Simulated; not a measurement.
Reaction (redistribution): `C[SiH](O)Cl` + `[SiH3][O][Sn][O][SiH3]` → `C[SiH](O)O[SiH3]` + `[SiH3][O][Sn][Cl]`

Gas-phase electronic energies from the program, PBE0-D4/def2-TZVP geometries. CCSD(T)/CBS adds triple-zeta CCSD(T) − MP2 to the extrapolated MP2 energy (def2 sets, frozen cores). DFT in def2-TZVPP. B3LYP here is the variant with VWN-RPA as its local correlation; programs differ in this. def2 core potentials past Kr. For Sn outer-core shells are correlated without core-valence functions, which leaves a few kJ/mol of doubt a bond. One conformer a species, not always the lowest.

| level | ΔE (eV) |
| --- | --- |
| PBE-D4 | -0.64 |
| B3LYP-D4 | -0.72 |
| ωB97M-V | -0.69 |
| r2SCAN | -0.71 |
| MP2/def2-TZVPP | -0.66 |
| MP2/def2-QZVPP | -0.66 |
| SCS-MP2/def2-QZVPP | -0.68 |
| MP2/CBS(def2) | -0.65 |

(1) What does CCSD(T)/CBS give? (Estimate.)

Largest T1 diagnostic among the species: 0.016.

## Answers

(1) The program gave: -0.67 eV. The listed levels differ from it by 0.03, -0.05, -0.02, -0.04, 0.01, 0.01, -0.01, 0.02 eV.

In def2-TZVPP, CCSD(T) changes the Hartree–Fock value by +0.19 eV (the triples alone add +0.03 eV) and MP2 changes it by +0.21 eV. From PBE to PBE0 (25 % exact exchange), in def2-TZVPP and without D4, ΔE moves by −0.05 eV. The D4 term adds +0.04 eV with B3LYP and +0.02 eV with PBE0; it sums over pairs of atoms, weighted by their polarisabilities, and B3LYP, whose exchange is more repulsive, gets the larger term.

CCSD(T)/CBS has its own doubt, a few kJ/mol and more with outer-core shells, so smaller differences from it don't rank the levels.

Wall-clock times of runs on species here (7 to 13 atoms): PBE-D4/def2-TZVPP single point (4 runs), 1.9 to 4.7 s each on 2 threads, plus one NVIDIA H100 GPU for 2 of the runs; PBE0-D4/def2-TZVP vibrational analysis (3 runs), 1.8 to 2.8 min each on 2 threads, plus one NVIDIA H100 GPU for one of the runs. The processor was AMD EPYC 7R13 (where recorded). Some hosts and some GPUs were shared, and the program was a development build.
